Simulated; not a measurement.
Compare A (`C/C=N/C[SiH3]`) with its isomer B (`C=CCN[SiH3]`).

Program: an electronic-structure code. Geometries: PBE0-D4/def2-TZVP. ΔE: electronic, gas phase. CCSD(T)/CBS is the MP2 limit (def2-TZVPP, def2-QZVPP) plus CCSD(T) − MP2 in def2-TZVPP, frozen cores. Functionals use def2-TZVPP. Each species was taken in one conformer, which may not be the lowest.

Which isomer does CCSD(T)/CBS put lower? Give the gap. (Best estimate.)

The calculation gave: B, by 37.7 kJ/mol.

Give E(B) − E(A) in kJ/mol with CCSD(T)/def2-TZVPP, BLYP-D4, B2PLYP, HF/def2-TZVPP, r2SCAN-D4, PBE0-D4, CCSD/def2-TZVPP. (An estimate is asked.)

The calculation gave: CCSD(T)/def2-TZVPP -33.3, BLYP-D4 -25.3, B2PLYP -31.8, HF/def2-TZVPP -43.2, r2SCAN-D4 -27.0, PBE0-D4 -27.3, CCSD/def2-TZVPP -36.0. None reverses the order clearly.

Does the order hold for the free energy at 298.15 K (harmonic terms from PBE0-D4)? (Estimate.)

The program gave: Yes: G(B) − G(A) = -35.1 kJ/mol, for one conformer each. Modes under 60 cm⁻¹, often nearly free rotors, make the harmonic entropy too high.

Largest T1 diagnostic: 0.012.

In def2-TZVPP, CCSD(T) changes the Hartree–Fock value by +9.9 kJ/mol (the triples alone add +2.7 kJ/mol) and MP2 changes it by +8.0 kJ/mol. From r2SCAN to r2SCAN0 (25 % exact exchange), in def2-TZVPP and without D4, E(B) − E(A) moves by −5.6 kJ/mol.

Wall times of runs on species here (14 atoms): BLYP-D4/def2-TZVPP single point (2 runs), 2.2 to 2.9 s each; r2SCAN-D4/def2-TZVPP single point (2 runs), 4.6 to 6.5 s each; PBE0-D4/def2-TZVP relaxation (2 runs), 40 to 67 s each; CCSD(T)/def2-TZVPP single point (2 runs), 3.9 to 5.4 min each. They ran on 4 threads of Arm Neoverse V2 (where recorded). Some hosts were shared, and the program was a development build.
